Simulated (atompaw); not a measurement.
Logarithmic derivatives: lawrencium, PAW (atompaw)

Lr (Z = 103), PAW, made with atompaw 4.2.0.5 (PBE, scalar-relativistic). Core [Xe] 4f14 5d10 6s2, reference 5f14 6p6 6d0.5 7s1.5 7p1. Waves: 7s (bound): rc 2.65 bohr; 7s channel at 1.5 Ry: rc 2.65 bohr; 6p (bound): rc 2.30 bohr; 7p (bound): rc 2.25 bohr; 6d (bound): rc 2.25 bohr; 6d channel at 1.55 Ry: rc 2.25 bohr; 5f (bound): rc 1.20 bohr; 5f channel at 2.7 Ry: rc 1.20 bohr. Local part: troulliermartins scheme with l = 4 at 0 Ry, radius 2.05 bohr. Core correction: smooth core density matched at 1.70 bohr. Augmentation charge: sinc compensation charge, radius 2.50 bohr; PAW radius 2.65 bohr; waves and projectors: custom polynom2 7 10 vanderbiltortho.

The phase is arctan(r·u′/u) with u = r·R(r), unwrapped; energies in Ry, scanned from -4 to 5 Ry. A pole is an energy at which the radial function vanishes at the test radius. The pseudo phase is shifted by a multiple of π to meet the all-electron one at the reference energy, and phase errors are pseudo minus all-electron; the curves can meet again beyond the range given. Levels narrower than the energy grid can be missing from the lists of poles.

| channel | radius (bohr) | reference energy (Ry) | poles, all-electron | poles, pseudo | unbroken range about the reference energy with phases within 0.05 rad | phase error 1 Ry above the reference energy (rad) |
| --- | --- | --- | --- | --- | --- | --- |
| s | 2.66 | -0.47 | 2.50 | 2.49 | below 4.1 | -0.000 |
| p | 2.66 | -0.14 | -2.12 | -2.12, 4.78 | the whole range | -0.001 |
| d | 2.66 | -0.20 | 0.99 | 0.99 | the whole range | -0.000 |
| f | 2.66 | -1.02 | -0.97, 4.56 | -0.97, 4.56 | the whole range | +0.000 |

A Bessel basis up to 400 Ry misses an occupied level by 0.12 Ry, so cutoffs were not judged. Note: ghost state, extra bound levels that the all-electron valence spectrum of the same l lacks: s at -122.3 eV (other channels not judged).

Phases in the d channel:

```
E (Ry)  all-electron  pseudo
 -4.00         1.372   1.372
 -3.76         1.365   1.364
 -3.52         1.356   1.356
 -3.28         1.347   1.347
 -3.04         1.336   1.336
 -2.80         1.324   1.324
 -2.56         1.310   1.309
 -2.32         1.292   1.292
 -2.08         1.270   1.270
 -1.84         1.243   1.243
 -1.60         1.207   1.207
 -1.36         1.156   1.156
 -1.12         1.080   1.080
 -0.88         0.953   0.953
 -0.64         0.706   0.706
 -0.40         0.158   0.158
 -0.16        -0.646  -0.646
  0.08        -1.119  -1.119
  0.32        -1.335  -1.335
  0.56        -1.453  -1.453
  0.80        -1.527  -1.527
  1.04        -1.581  -1.581
  1.28        -1.624  -1.624
  1.52        -1.660  -1.660
  1.76        -1.694  -1.694
  2.00        -1.728  -1.728
  2.24        -1.764  -1.764
  2.48        -1.804  -1.805
  2.72        -1.853  -1.853
  2.96        -1.914  -1.914
  3.20        -1.997  -1.998
  3.44        -2.120  -2.123
  3.68        -2.318  -2.324
  3.92        -2.658  -2.673
  4.16        -3.181  -3.209
  4.40        -3.701  -3.728
  4.64        -4.036  -4.056
  4.88        -4.229  -4.245
```

Cost: the atompaw run behind this took 25 s (wall time) on one thread (processor not recorded).
